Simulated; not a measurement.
All-electron atom: No II in [Xe] 4f14 5d10 5f14 6s1.75 6p6 7s1 6d0.25 (fractional occupations, a model configuration).

Calculated with a radial shooting solver on a logarithmic mesh with Libxc functionals: scalar-relativistic Kohn-Sham, BLYP, spin-polarised, spherical densities, finite nucleus; open shells are filled with parallel spins first (spin-orbit coupling, left out, can overturn this in heavy ions); Fermi nuclear charge, rms radius 5.9 fm (estimated from 0.836 A^(1/3) + 0.57 fm).

Energy parts (eV):
| part | energy |
|---|---|
| total | -994364.66 |
| kinetic | 1228815.22 |
| electron-nucleus | -2571653.75 |
| Hartree | 364057.90 |
| exchange-correlation | -15584.03 |

Orbitals (lengths in bohr, moments of r in powers of bohr; r(max) is where P^2 peaks):
| orbital | occ. | eigenvalue (eV) | <r^4> | r(max) | <r> |
|---|---|---|---|---|---|
| 1s up | 1 | -149957.7 | 1.106e-07 | 0.006633 | 0.01161 |
| 1s down | 1 | -149957.6 | 1.106e-07 | 0.006633 | 0.01161 |
| 2s up | 1 | -29223.25 | 0.00001431 | 0.04084 | 0.04870 |
| 2s down | 1 | -29223.23 | 0.00001431 | 0.04084 | 0.04870 |
| 2p up | 3 | -23266.92 | 0.00001473 | 0.03612 | 0.04691 |
| 2p down | 3 | -23266.90 | 0.00001473 | 0.03612 | 0.04691 |
| 3s up | 1 | -7615.589 | 0.0005037 | 0.1166 | 0.1261 |
| 3s down | 1 | -7615.574 | 0.0005037 | 0.1166 | 0.1261 |
| 3p up | 3 | -5999.765 | 0.0006586 | 0.1221 | 0.1329 |
| 3p down | 3 | -5999.750 | 0.0006586 | 0.1221 | 0.1329 |
| 3d up | 5 | -4816.071 | 0.0005176 | 0.1004 | 0.1216 |
| 3d down | 5 | -4816.055 | 0.0005176 | 0.1004 | 0.1216 |
| 4s up | 1 | -2053.990 | 0.009681 | 0.2584 | 0.2703 |
| 4s down | 1 | -2053.962 | 0.009681 | 0.2584 | 0.2703 |
| 4p up | 3 | -1528.597 | 0.01431 | 0.2815 | 0.2959 |
| 4p down | 3 | -1528.566 | 0.01431 | 0.2815 | 0.2959 |
| 4d up | 5 | -1077.510 | 0.01751 | 0.2840 | 0.3057 |
| 4d down | 5 | -1077.475 | 0.01751 | 0.2840 | 0.3057 |
| 4f up | 7 | -627.1594 | 0.01738 | 0.2420 | 0.2945 |
| 4f down | 7 | -627.1279 | 0.01737 | 0.2420 | 0.2945 |
| 5s up | 1 | -480.0934 | 0.1542 | 0.5235 | 0.5455 |
| 5s down | 1 | -480.0485 | 0.1542 | 0.5235 | 0.5455 |
| 5p up | 3 | -310.4840 | 0.2664 | 0.5883 | 0.6211 |
| 5p down | 3 | -310.4359 | 0.2662 | 0.5883 | 0.6211 |
| 5d up | 5 | -154.6162 | 0.5096 | 0.6544 | 0.7160 |
| 5d down | 5 | -154.5350 | 0.5088 | 0.6543 | 0.7158 |
| 6s up | 1 | -71.7451 | 3.825 | 1.095 | 1.204 |
| 6s down | 0.75 | -71.4866 | 3.812 | 1.095 | 1.204 |
| 6p up | 3 | -33.5390 | 11.65 | 1.349 | 1.557 |
| 6p down | 3 | -33.2143 | 11.48 | 1.348 | 1.553 |
| 5f up | 7 | -13.8395 | 4.455 | 0.7848 | 1.050 |
| 5f down | 7 | -13.6491 | 4.306 | 0.7841 | 1.046 |
| 7s up | 1 | -10.4161 | 237.3 | 2.913 | 3.345 |
| 7s down | 0 | -9.7826 | 246.9 | 2.912 | 3.366 |
| 6d up | 0.25 | -6.6501 | 207.5 | 2.200 | 2.961 |
| 6d down | 0 | -6.0920 | 217.8 | 2.169 | 2.969 |

The highest occupied level is 6d up at -6.650 eV. The configuration is held as typed, so some empty levels lie below it. The electron density at the nucleus is 1.637e+07 e/bohr^3 (large components only). The density falls to 0.001 e/bohr^3 at r = 4.35 bohr.

The run behind this took 0.38 s on one thread (processor not recorded).
